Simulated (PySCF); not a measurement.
A survey of ¹⁷O NMR shifts

[PySCF 2.14.0 with density-fitted response routines: PBE0/pcSseg-1 with gauge-including orbitals; structure optimised with PBE0-D3(BJ)/def2-SVP; non-relativistic; averaged over atoms made equivalent by symmetry, fast rotation or ring inversion; one computed conformer; no solvent model]

Shieldings were converted by a linear fit to measured shifts: ¹⁷O: δ = 264.70 − 0.894σ (rms 14.2 ppm, 145 shifts vs liquid water, solution or neat liquid). A few per cent of atoms miss by over 2 rms, more outside the fitted compound classes.

Q: Give the ¹⁷O shifts of `c1coc([SiH]2CC2)c1`, `C/N=C\[SiH2][O][GeH3]`, `O=COCC#[N+][GaH3-]`, `O=C(O)C(=O)O`.

A: 
```csv
compound,environment,δ (ppm)
c1coc([SiH]2CC2)c1,aromatic ring oxygen,258.2
C/N=C\[SiH2][O][GeH3],"oxygen bonded to Ge, Si",-48.7
[O:1]=[CH:2][O:3][CH2:4][C:5]#[N+:6][GaH3-:7],O1: ester carbonyl oxygen,377.5
[O:1]=[CH:2][O:3][CH2:4][C:5]#[N+:6][GaH3-:7],O3: ester alkoxy oxygen,137.9
[O:1]=[C:2]([OH:3])[C:4](=[O:5])[OH:6],O1/5: carbonyl oxygen (×2),358.9
[O:1]=[C:2]([OH:3])[C:4](=[O:5])[OH:6],O3/6: acid hydroxyl oxygen (×2),154.4
```

In solution the two oxygens of a carboxylic acid give one averaged line by proton exchange, and hydrogen bonding shields acid and N–H amide carbonyl oxygens by tens of ppm; neither is in these numbers.

Relativistic effects, spin–orbit coupling among them, are left out; they matter for the fourth-row atoms present and their neighbours.

Time and hardware: 4 timed runs behind this (PBE0/pcSseg-1 NMR shielding; inputs of 8 to 16 atoms) needed 8.2 to 58 s of wall time each, on one thread of various AMD EPYC and Arm Neoverse processors. The hosts were shared, so the times are rough.
